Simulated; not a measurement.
A run on `OC#[C][GeH3]` with other settings.

```yaml
crystal:
  periodic: [false, false, false]
  atoms:
    - {symbol: O, position_ang: [2.647305, 0.986365, 0.035575]}
    - {symbol: C, position_ang: [1.433284, 0.525603, 0.013771]}
    - {symbol: C, position_ang: [0.329128, 0.041784, -0.043053]}
    - {symbol: Ge, position_ang: [-1.398759, -0.710242, -0.126472]}
    - {symbol: H, position_ang: [2.679121, 1.827666, 0.506730]}
    - {symbol: H, position_ang: [-2.403695, 0.288255, 0.465607]}
    - {symbol: H, position_ang: [-1.761422, -1.001178, -1.589588]}
    - {symbol: H, position_ang: [-1.432762, -2.015353, 0.681628]}
basis:
  gaussian: {orbitals: def2-TZVP, fitting: {mean_field: cc-pVTZ-jkfit}, final_grid: {core_spheres: 8, valence_spheres: 7, degree: 23}}
hamiltonian: {xc: {name: SVWN5}}
output: {forces: true}
```

```sh
$ dft run in.yaml --threads 2 --pin off --events-out ev --progress --plain --max-ram 4352MiB
```

Shortened log:

```
Functional definition: SVWN5
564 factors; integrals over basis functions are off by at most 6.5e-1 eV
mean field evaluation 1: about -60574.1608 eV, gradient 7.0e1 eV
mean field evaluation 2: about -60558.1682 eV, gradient 1.0e2 eV
mean field evaluation 4: about -60583.1826 eV, gradient 1.5e1 eV
mean field evaluation 8: about -60583.6541 eV, gradient 2.6e-1 eV
mean field evaluation 16: about -60583.6543 eV, gradient 2.4e-5 eV
mean field -60583.65425422 eV, -2226.4082287668 hartree, gradient 2.4e-5 eV, S^2 0.000000; 0 other end points of the search recorded, 0 dependent functions left out
reference -60583.65428830 eV, -2226.4082300194 hartree; 28, 28 occupied and 137, 137 virtual orbitals, 564 factors
Total energy: -60583.65428830 eV, -2226.4082300194 hartree
Atom 0 at     2.647305     0.986365     0.035575 Å, force    -0.309265    -0.614170    -0.287428 eV/Å
Atom 1 at     1.433284     0.525603     0.013771 Å, force     0.834883     0.340470     0.028402 eV/Å
Atom 2 at     0.329128     0.041784    -0.043053 Å, force    -0.951559    -0.429761    -0.056335 eV/Å
Atom 3 at    -1.398759    -0.710242    -0.126472 Å, force     0.358060     0.152376     0.018576 eV/Å
Atom 4 at     2.679121     1.827666     0.506730 Å, force     0.084194     0.557474     0.299353 eV/Å
Atom 5 at    -2.403695     0.288255     0.465607 Å, force    -0.014997     0.024122     0.012429 eV/Å
Atom 6 at    -1.761422    -1.001178    -1.589588 Å, force    -0.004108    -0.002916    -0.034690 eV/Å
Atom 7 at    -1.432762    -2.015353     0.681628 Å, force     0.002791    -0.027595     0.019692 eV/Å
Dipole moment:     0.115330     0.353894     0.177880 e Å
```

Hardware: 2 threads of an Arm Neoverse V2 on a shared host. Wall time 0.8 s, peak host memory 0.38 GiB.
